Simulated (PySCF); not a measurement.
## Property card for 4-formylbenzonitrile (`N#CC1=CC=C(C=O)C=C1`)

Species: 4-formylbenzonitrile, C₈H₅NO.
Numbering: `[N:1]#[C:2][c:3]1[cH:4][cH:5][c:6]([CH:7]=[O:8])[cH:9][cH:10]1` (hydrogens: H11 on C4; H12 on C5; H13 on C7; H14 on C9; H15 on C10)

Among its groups: aldehyde, nitrile and benzene ring.

GFN2-xTB geometry:

| Quantity | Value |
| --- | --- |
| Point group of the GFN2-xTB geometry | Cs |
| Rotational constants A, B, C of the GFN2-xTB geometry | 5.086, 0.721, 0.631 GHz |

From B3LYP/def2-SVPD ground state and vertical TDDFT (core frozen in the response) (PySCF):

| Item | Value |
| --- | --- |
| Dipole moment | 2.42 D |
| HOMO energy | -7.86 eV |
| LUMO energy | -3.06 eV |
| HOMO–LUMO gap | 4.80 eV |
| Lowest singlet excitation | 3.45 eV (359 nm, f = 0.000) |
| Strongest line among the 8 lowest singlet transitions | S3 at 4.85 eV (256 nm, f = 0.453) |
| Lowest triplet excitation (Tamm–Dancoff) | 3.00 eV |
| Static isotropic polarisability | 104.0 au |
| Electronic spatial extent ⟨r²⟩ about the centre of nuclear charge | 1639 bohr² |

Monoisotopic mass (most abundant isotopes): 131.0371 u.

The largest Löwdin shares of the HOMO are 0.63 on O8, 0.16 on C7, 0.09 on H13 and 0.08 on C6. The rotational constants make it an asymmetric top with κ = (2B − A − C)/(A − C) = -0.96, nearer the prolate limit (−1). With B = h/(8π²I), that is 505.379 GHz u Å² over I, the principal moments of inertia are 99.4, 701.4 and 800.7 u Å² (most abundant isotopes); the inertial defect Ic − Ia − Ib is -0.1 u Å² (zero for a rigid planar frame, negative otherwise). A dipole of 2.42 D is allowed in Cs, and pure rotational transitions are dipole-allowed. In wavenumbers S1 is 27900 cm⁻¹ (1 eV = 8065.54 cm⁻¹). The principal polarisabilities are 54.3, 95.9 and 161.9 au; their mean is the isotropic value.

Isolated species at its GFN2-xTB geometry (one conformer only).

Conformer computed: `[N:1]#[C:2][c:3]1[cH:4][cH:5][c:6]([CH:7]=[O:8])[cH:9][cH:10]1`: C5–C6–C7–O8 0°.

Cost: the TDDFT B3LYP/def2-SVPD run behind this (15 atoms in its input) took 35 s of wall time on one thread (processor not recorded).
